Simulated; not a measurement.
The hassium ion Hs4+, configuration [Rn] 5f14 6d4.

Method: Dirac Kohn-Sham, LDA (Slater exchange, Perdew-Wang correlation), spin-unpolarised, spherical densities, point nucleus; open shells are shared between the two j in proportion to 2j + 1; computed with a radial shooting solver on a logarithmic mesh with Libxc functionals.

Energy parts (hartree):
| part | energy |
|---|---|
| total | -42940.2866 |
| kinetic | 59946.0056 |
| electron-nucleus | -117578.9683 |
| Hartree | 15324.7397 |
| exchange-correlation | -632.0635 |

Orbitals (lengths in bohr, moments of r in powers of bohr; r(max) is where P^2 peaks; r(90%) holds 90 % of the orbital's charge):
| orbital | occ. | eigenvalue (hartree) | r(max) | <r> | r(90%) | small-component weight |
|---|---|---|---|---|---|---|
| 1s1/2 | 2 | -6409.566 | 0.005749 | 0.01045 | 0.0198 | 1.90e-01 |
| 2s1/2 | 2 | -1280.751 | 0.03697 | 0.04299 | 0.0692 | 4.63e-02 |
| 2p1/2 | 2 | -1239.650 | 0.02478 | 0.03383 | 0.0589 | 4.64e-02 |
| 2p3/2 | 4 | -914.1472 | 0.03613 | 0.04656 | 0.0759 | 3.59e-02 |
| 3s1/2 | 2 | -340.3328 | 0.1060 | 0.1135 | 0.169 | 1.62e-02 |
| 3p1/2 | 2 | -322.0100 | 0.09705 | 0.1056 | 0.161 | 1.61e-02 |
| 3p3/2 | 4 | -243.9307 | 0.1192 | 0.1283 | 0.193 | 1.30e-02 |
| 3d3/2 | 4 | -217.5127 | 0.09031 | 0.1095 | 0.171 | 1.29e-02 |
| 3d5/2 | 6 | -203.6213 | 0.09581 | 0.1158 | 0.179 | 1.22e-02 |
| 4s1/2 | 2 | -96.05332 | 0.2349 | 0.2440 | 0.350 | 6.23e-03 |
| 4p1/2 | 2 | -87.50993 | 0.2298 | 0.2404 | 0.349 | 6.12e-03 |
| 4p3/2 | 4 | -65.58887 | 0.2708 | 0.2825 | 0.407 | 4.90e-03 |
| 4d3/2 | 4 | -52.89984 | 0.2568 | 0.2743 | 0.405 | 4.68e-03 |
| 4d5/2 | 6 | -49.24282 | 0.2675 | 0.2857 | 0.421 | 4.43e-03 |
| 4f5/2 | 6 | -32.53516 | 0.2198 | 0.2656 | 0.405 | 4.08e-03 |
| 4f7/2 | 8 | -31.47608 | 0.2243 | 0.2709 | 0.413 | 3.97e-03 |
| 5s1/2 | 2 | -25.02083 | 0.4705 | 0.4865 | 0.685 | 2.31e-03 |
| 5p1/2 | 2 | -21.34839 | 0.4772 | 0.4973 | 0.706 | 2.19e-03 |
| 5p3/2 | 4 | -15.23787 | 0.5558 | 0.5825 | 0.826 | 1.70e-03 |
| 5d3/2 | 4 | -10.06913 | 0.5785 | 0.6224 | 0.900 | 1.46e-03 |
| 5d5/2 | 6 | -9.19246 | 0.6015 | 0.6492 | 0.938 | 1.36e-03 |
| 5f5/2 | 6 | -3.22955 | 0.6647 | 0.7911 | 1.21 | 9.16e-04 |
| 5f7/2 | 8 | -3.06352 | 0.6784 | 0.8112 | 1.24 | 8.76e-04 |
| 6s1/2 | 2 | -5.43592 | 0.9521 | 1.022 | 1.44 | 6.33e-04 |
| 6p1/2 | 2 | -4.20773 | 1.011 | 1.105 | 1.57 | 5.39e-04 |
| 6p3/2 | 4 | -3.05163 | 1.211 | 1.338 | 1.91 | 3.70e-04 |
| 6d3/2 | 1.6 | -1.69583 | 1.478 | 1.712 | 2.51 | 2.18e-04 |
| 6d5/2 | 2.4 | -1.59767 | 1.556 | 1.799 | 2.63 | 1.97e-04 |

The highest occupied level is 6d5/2 at -43.475 eV. The density falls to 0.001 e/bohr^3 at r = 3.43 bohr.

Cost: the run behind this took 0.24 s of wall time on one thread (processor not recorded).
